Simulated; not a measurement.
Initial-state core-level shifts of the radon ion Rn+ when its valence configuration changes from [Hg] 6p5. Calculated with a radial shooting solver on a logarithmic mesh with Libxc functionals: Dirac Kohn-Sham, BLYP, spin-unpolarised, spherical densities, point nucleus; open shells are shared between the two j in proportion to 2j + 1. Shifts are changes of the shell-averaged eigenvalues in eV (positive: less bound).

valence	2p	3s	3d	4d
[Xe] 4f14 5d9 6s2 6p6	-7.438	-7.260	-7.306	-7.016
[Xe] 4f13 5d10 6s2 6p6	-25.419	-28.092	-27.922	-22.327
[Xe] 4f14 5d10 6s1.5 6p5.5	-0.855	-0.863	-0.861	-0.860
[Xe] 4f14 5d10 6s1 6p6	-1.698	-1.714	-1.711	-1.708
[Xe] 4f13.5 5d10 6s2 6p5.5	-12.607	-13.936	-13.851	-11.108
[Xe] 4f14 5d9.5 6s2 6p5.5	-3.706	-3.620	-3.643	-3.502

Run times: 7 timed runs behind this took 0.17 to 0.18 s of wall time each (median 0.17 s), on one thread (processor not recorded).
